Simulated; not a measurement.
Neutral rutherfordium, 104 electrons, occupied as [Rn] 5f14 6d2 7s2.

All-electron calculation, scalar-relativistic Kohn-Sham, PBEsol, spin-unpolarised, spherical densities, finite nucleus; Fermi nuclear charge, rms radius 5.95 fm (estimated from 0.836 A^(1/3) + 0.57 fm). Program: a radial shooting solver on a logarithmic mesh with Libxc functionals.

Energy parts (eV):
part                       energy
total                 -1046336.87
kinetic                1308452.79
electron-nucleus      -2720717.46
Hartree                 381818.56
exchange-correlation    -15890.75

Orbitals (lengths in bohr, moments of r in powers of bohr; <r^-3> diverges for s and p1/2; r(90%) holds 90 % of the orbital's charge):
orbital,occ.,eigenvalue (eV),<r^-3>,<r^4>,r(90%),<r^2>
1s,2,-157596.5,-,9.873e-08,0.0212,0.0001812
2s,2,-30969.80,-,0.00001263,0.0742,0.002661
2p,6,-24408.89,81630,0.00001338,0.0752,0.002577
3s,2,-8115.498,-,0.0004452,0.180,0.01714
3p,6,-6342.465,20800,0.0005951,0.194,0.01950
3d,10,-5089.139,2028,0.0004699,0.184,0.01646
4s,2,-2211.058,-,0.008493,0.374,0.07721
4p,6,-1635.104,5828,0.01276,0.414,0.09391
4d,10,-1157.516,529.7,0.01557,0.437,0.1013
4f,14,-687.0812,123.3,0.01513,0.436,0.09407
5s,2,-523.6286,-,0.1323,0.739,0.3083
5p,6,-336.3372,1560,0.2310,0.851,0.4037
5d,10,-169.3903,120.6,0.4315,0.997,0.5374
5f,14,-17.4821,16.35,2.349,1.48,1.072
6s,2,-77.2061,-,3.044,1.62,1.455
6p,6,-33.4601,240.0,8.814,2.12,2.405
6d,2,-2.1738,5.729,220.4,4.63,9.887
7s,2,-5.8595,-,235.5,4.83,12.17
7p,0,-1.1510,11.60,2168,8.38,34.54

The highest occupied level is 6d at -2.174 eV. Summed over all electrons, <r^2> = 88.26 bohr^2, which gives a Langevin (diamagnetic) susceptibility term of -69.9 x 10^-6 cm^3/mol.

Timing: the run behind this needed 0.2 s of wall time on one thread (processor not recorded).
